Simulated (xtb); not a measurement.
Input for xtb:
```
$ xtb mol.xyz --gfn 1 --chrg 2 --uhf 1 --json

# file mol.xyz
11

O      0.82789346     1.23179624     0.36035721
C      0.28479060     0.17548767     0.04107469
C      0.94444449    -1.00447552    -0.38586818
C      2.30150257    -0.89639379    -0.42666776
O      3.00283525     0.10472525    -0.13516509
C     -1.25906103     0.06198459     0.09139805
F     -1.63968948    -0.90302803     0.93919210
F     -1.75514222    -0.25781263    -1.11120989
F     -1.83737272     1.19220159     0.47950405
H      0.40015599    -1.89020288    -0.64832010
H      2.41379458     0.89616470     0.15978629
```

**Question.** What Mulliken partial charges in atom order does xtb with GFN1-xTB give?

**Answer.** O1 -0.23, C2 0.47, C3 0.08, C4 0.61, O5 -0.19, C6 0.70, F7 -0.07, F8 -0.08, F9 -0.03, H10 0.23, H11 0.53. Electronic smearing splits the hole over two nearly degenerate orbitals (occupations 1.52 and 1.48), so these charges and the total energy belong to a mixed state, not to one with a single half-filled orbital.

**Question.** Give the total energy at the level GFN1-xTB.

**Answer.** -32.853595 Ha
